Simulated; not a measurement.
Pulling on the Sn1–H2 bond in H3NSn (SMILES [NH2][SnH]) (multiplicity 1 held, fragments rigid). Energies count from the point at 1.789 Å.
Geometry at that point (charge 0, multiplicity 1):
```xyz
5

Sn    -0.1193     0.1766     0.2440
H     -0.5727     1.3686    -1.0102
N      0.6764    -1.0557    -1.1574
H      0.7003    -0.8664    -2.1480
H      1.1017    -1.9447    -0.9411
```

R- and RO- levels are restricted; in cc, def2 and unpolarised 6-31G sets they are followed outwards from rest. Unrestricted levels (U-) break spin symmetry where that is lower. Active spaces are followed from a long bond inwards. Levels need not reach the same state.

Frozen-core correlation. Filled d and f shells under p-block atoms count as core.

Run with Gaussian orbitals.  In def2 rows elements past Kr take small-core potentials, without spin–orbit coupling.

```
level                                   energy at R = 5.724 Å (kcal/mol)
--------------------------------------  --------------------------------
R-HF/def2-TZVPP                                                   129.57
R-PBE/def2-TZVPP                                                   85.18
R-B3LYP/def2-TZVPP                                                 93.87
U-wB97X-V/def2-TZVPP                                               68.13
R-SCS-MP2/def2-TZVPP                                               90.16
U-CCSD/def2-TZVPP                                                  65.92
R-CCSD(T)/def2-TZVPP                                               44.59
SC-NEVPT2 on CASSCF(2,2)/def2-TZVPP                                  [?]
FIC-MRCISD+Q on CASSCF(2,2)/def2-TZVPP                             66.41
```

The R-CCSD(T) value lies far below the U-CCSD and MRCISD+Q ones because restricted coupled cluster with perturbative triples breaks down at so long a bond: it is a failure of the method, not the bond's true energy.

Some entries are withheld; supply them.


- SC-NEVPT2 on CASSCF(2,2)/def2-TZVPP, energy at R = 5.724 Å (kcal/mol): 62.41

Doubts at one or more of the structures used: a restricted determinant that unrestricted orbitals would lower (R-HF/def2-TZVPP, R-PBE/def2-TZVPP, R-B3LYP/def2-TZVPP, R-SCS-MP2/def2-TZVPP, R-CCSD(T)/def2-TZVPP); a spin-contaminated determinant (U-wB97X-V/def2-TZVPP, U-CCSD/def2-TZVPP); other coupled-cluster roots lie near (R-CCSD(T)/def2-TZVPP); T1 above 0.05 (R-CCSD(T)/def2-TZVPP).
